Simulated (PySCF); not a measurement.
## Computed structure and properties of Ac(amd)3

System: Ac(amd)3 (singlet); start: displaced along the imaginary mode (D3). Method: PySCF 2.14.0, RKS BP86, Ac Stuttgart RSC 1997 with ECP60, N def2-SVP, C def2-SVP, H def2-SVP; non-relativistic Hamiltonian with scalar-relativistic core potentials where named; density fitting; no spin-orbit coupling.

Input of the relaxation:

```python
mol = gto.M(atom='''
Ac     0.00000    -0.00000     0.00000
N      2.35131     0.14698     1.15335
N      2.35131    -0.14702    -1.15335
C      3.02616    -0.00002     0.00000
H      4.14598    -0.00003     0.00000
H      2.95595     0.24998     1.97985
H      2.95595    -0.25002    -1.97985
N     -1.30295     1.96280     1.15335
N     -1.04833     2.10980    -1.15335
C     -1.51306     2.62075     0.00000
H     -2.07296     3.59054     0.00000
H     -1.69446     2.43494     1.97985
H     -1.26145     2.68494    -1.97985
N     -1.04837    -2.10979     1.15335
N     -1.30298    -1.96278    -1.15335
C     -1.51310    -2.62072    -0.00000
H     -2.07302    -3.59050    -0.00000
H     -1.26149    -2.68492     1.97985
H     -1.69450    -2.43492    -1.97985''',
    basis={'Ac': 'Stuttgart RSC 1997', 'N': 'def2-SVP', 'C': 'def2-SVP', 'H': 'def2-SVP'},
    ecp={'Ac': 'Stuttgart RSC 1997'},
    charge=0, spin=0)
mf = dft.RKS(mol, xc='B88,P86')
mf.grids.atom_grid = (50, 194)  # f atoms: unpruned, at least (60, 302)
mf = mf.density_fit()  # fitting sets: Ac AutoAux, N def2-universal-JKFIT, C def2-universal-JKFIT, H def2-universal-JKFIT
mf.conv_tol = 1e-08; mf.max_cycle = 55
mf.kernel(dm0)  # dm0: converged density of the start geometry
# quasi-Newton relaxation in Cartesian coordinates to a largest gradient under 0.00045 Eh/bohr, steps kept in the point group
```

Run from Python with OMP_NUM_THREADS=4; the lines above give its settings. Where DIIS fails, smearing, a level shift and second-order steps follow.
It took 6.3 min on 4 threads of Intel(R) Xeon(R) CPU @ 2.80GHz (Skylake/Cascade Lake), on a shared host, from the converged density of the start.

Course of the relaxation:

```tsv
step	energy above end (eV)	largest force component within the symmetry (eV/Å)
0	0.0225	0.297
1	0.0045	0.104
2	0.0038	0.014
3	0.0037	0.011
4	0.0033	0.041
5	0.0030	0.046
6	0.0022	0.045
7	0.0013	0.026
8	0.0005	0.031
9	0.0001	0.025
10	0.0000	0.011
11	0.0000	0.005
```

Relaxed geometry (D3):

```xyz
19

Ac    0.0000    0.0000    0.0000
N     2.3497    0.2333    1.1299
N     2.3497   -0.2333   -1.1299
C     3.0244    0.0000    0.0000
H     4.1443    0.0000    0.0000
H     2.9561    0.4012    1.9379
H     2.9560   -0.4013   -1.9379
N    -1.3769    1.9183    1.1299
N    -0.9728    2.1516   -1.1299
C    -1.5122    2.6192    0.0000
H    -2.0721    3.5890    0.0000
H    -1.8255    2.3594    1.9379
H    -1.1305    2.7607   -1.9379
N    -0.9729   -2.1516    1.1299
N    -1.3769   -1.9183   -1.1299
C    -1.5122   -2.6192    0.0000
H    -2.0722   -3.5890    0.0000
H    -1.1305   -2.7606    1.9379
H    -1.8256   -2.3594   -1.9379
```

| contact | Å |
| --- | --- |
| Ac1–N2 (amd) | 2.618 |
| Ac1–N9 (amd) | 2.618 |
| Ac1–N15 (amd) | 2.618 |

On the finer grid (75, 302):

```yaml
HOMO: -4.87 eV
LUMO: -0.56 eV
Dipole_about_the_centre_of_mass: 0.00 D
Set_of_Mulliken_populations_of_Ac1_outside_the_core_potential: s 4.38, p 12.24, d 11.08, f 0.49
D3_BJ_dispersion_energy_not_in_the_energies: -1.182 eV
```

| atom | Mulliken (e) | Löwdin (e) | spin (e) |
| --- | --- | --- | --- |
| Ac1 | 0.80 | 0.03 | 0.00 |
| N2 | -0.34 | -0.15 | 0.00 |
| N3 | -0.34 | -0.15 | 0.00 |
| C4 | 0.11 | 0.10 | 0.00 |
| H5 | 0.02 | 0.02 | 0.00 |
| H6 | 0.14 | 0.08 | 0.00 |
| H7 | 0.14 | 0.08 | 0.00 |
| N8 | -0.34 | -0.15 | 0.00 |
| N9 | -0.34 | -0.15 | 0.00 |
| C10 | 0.11 | 0.10 | 0.00 |
| H11 | 0.02 | 0.02 | 0.00 |
| H12 | 0.14 | 0.08 | 0.00 |
| H13 | 0.14 | 0.08 | 0.00 |
| N14 | -0.34 | -0.15 | 0.00 |
| N15 | -0.34 | -0.15 | 0.00 |
| C16 | 0.11 | 0.10 | 0.00 |
| H17 | 0.02 | 0.02 | 0.00 |
| H18 | 0.14 | 0.08 | 0.00 |
| H19 | 0.14 | 0.08 | 0.00 |

No frequency check is given for this geometry.

Taking off one amd (charge -1, singlet; the rest: singlet) in vacuum, both parts rigid, costs 8.53 eV; the small basis without counterpoise inflates it. Most of it is the attraction of opposite charges; other ways to part are cheaper, and one spin state was tried for the rest.

Rigid scan of amd along the line from its metal:

| distance to the donors' midpoint (Å) | energy (eV) |
| --- | --- |
| 2.05 | 0.577 |
| 2.15 | 0.230 |
| 2.25 | 0.051 |
| 2.35 | 0.000 |
| 2.45 | 0.042 |
| 2.55 | 0.151 |
| 2.75 | 0.498 |
| 3.05 | 1.155 |
| 3.45 | 2.041 |
| 3.95 | 2.989 |

One start shape was tried, so this needn't be the lowest isomer.
